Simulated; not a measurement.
Results of a calculation; reference values are marked as such.
Ionisation of Md2+, [Rn] 5f13, to Md3+, [Rn] 5f12, under several functionals. Scalar-relativistic Kohn-Sham, spin-polarised, spherical densities, finite nucleus; open shells are filled with parallel spins first (spin-orbit coupling, left out, can overturn this in heavy ions); a radial shooting solver on a logarithmic mesh with Libxc functionals. The NIST Atomic Spectra Database gives 24.3 eV (semi-empirical). Rank these functionals by the error of their Delta-SCF ionisation energy: revPBE; r2SCAN; SOGGA; LDA (Slater exchange, Perdew-Zunger correlation); RPBE.

Answer. From best to worst: r2SCAN 27.346 eV (+3.046); revPBE 27.437 eV (+3.137); SOGGA 27.438 eV (+3.138); RPBE 27.441 eV (+3.141); LDA (Slater exchange, Perdew-Zunger correlation) 27.817 eV (+3.517). Open shells are spherical and high-spin; term and fine-structure splittings are not resolved. Spin-orbit splitting is averaged out at the scalar-relativistic level.

Time and hardware: 10 timed runs behind this needed 0.32 to 0.35 s of wall time each (median 0.34 s), on one thread of Arm Neoverse V2. The hosts were shared with other jobs, which can slow a run.
